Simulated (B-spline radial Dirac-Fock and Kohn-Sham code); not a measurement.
# Subshell cross sections of Md⁶⁺, photon energy 755 eV

System: the Md⁶⁺ ion, configuration [Rn] 5f9.

The run's input, task.json:

```json
{"items": [{
  "Z": 101,
  "q": 6,
  "cfg": [[1, 0, 2], [2, 0, 2], [2, 1, 6], [3, 0, 2], [3, 1, 6], [3, 2, 10], [4, 0, 2], [4, 1, 6], [4, 2, 10], [4, 3, 14], [5, 0, 2], [5, 1, 6], [5, 2, 10], [5, 3, 9], [6, 0, 2], [6, 1, 6]],
  "A": 258,
  "rrms": 5.8921,
  "do": ["binding", "quiet", "photo", "scan"],
  "hv": [28.3, 45.5, 79.3, 114.0, 213.0, 277.0, 755.0, 1420.0, 1560.0, 1900.0, 2140.0, 2150.0, 2630.0, 2980.0, 3520.0, 3660.0, 10000.0, 14200.0, 15800.0, 20000.0, 28100.0, 34900.0, 38800.0, 103000.0]
}]}
```

Command: `python xray_run.py task.json out`

Model: Dirac-Hartree-Slater photoionisation with all multipoles and Dirac-Fock thresholds. Program: a radial atomic solver. The asymmetry parameter β is from the dipole term alone. Kinetic energies are from the vacuum level. Open shells are spread statistically over j, without multiplet splitting.

The last column is dσ/dΩ = σ/(4π) · [1 + β P₂(cos θ)] at θ = 90° from the polarisation vector of linearly polarised light.

| subshell | electrons | binding (eV) | kinetic (eV) | σ (kb) | β | dσ/dΩ (kb/sr) |
| --- | --- | --- | --- | --- | --- | --- |
| 4f5/2 | 6 | 720.5 | 34.50 | 1310 | 1.01 | 51.7 |
| 4f7/2 | 8 | 701.5 | 53.53 | 2020 | 0.77 | 99.3 |
| 5s | 2 | 576.3 | 178.7 | 26.4 | 0.56 | 1.51 |
| 5p1/2 | 2 | 489.7 | 265.3 | 18.8 | -0.05 | 1.53 |
| 5p3/2 | 4 | 386.8 | 368.2 | 104 | 0.31 | 6.99 |
| 5d3/2 | 4 | 257.5 | 497.5 | 88.1 | -0.03 | 7.11 |
| 5d5/2 | 6 | 241.9 | 513.1 | 148 | 0.55 | 8.57 |
| 5f5/2 | 3.86 | 99.06 | 655.9 | 119 | 0.65 | 6.42 |
| 5f7/2 | 5.14 | 96.44 | 658.6 | 157 | 0.71 | 8.06 |
| 6s | 2 | 154.2 | 600.8 | 7.93 | 0.97 | 0.323 |
| 6p1/2 | 2 | 123.3 | 631.7 | 4.86 | 0.27 | 0.334 |
| 6p3/2 | 4 | 102.0 | 653.0 | 22.9 | 0.67 | 1.22 |

Branching ratios of the spin-orbit partners (statistical value in brackets): 4f 1.55 (1.33), 5p 5.55 (2.00), 5d 1.68 (1.50), 5f 1.31 (1.33), 6p 4.72 (2.00).

Run: 6.4 s of CPU time on 1 thread of Neoverse-V1 (shared host), peak memory 0.44 GiB.

Values without a named source are computed, but for edge energies of neutral atoms, which are taken from tables.
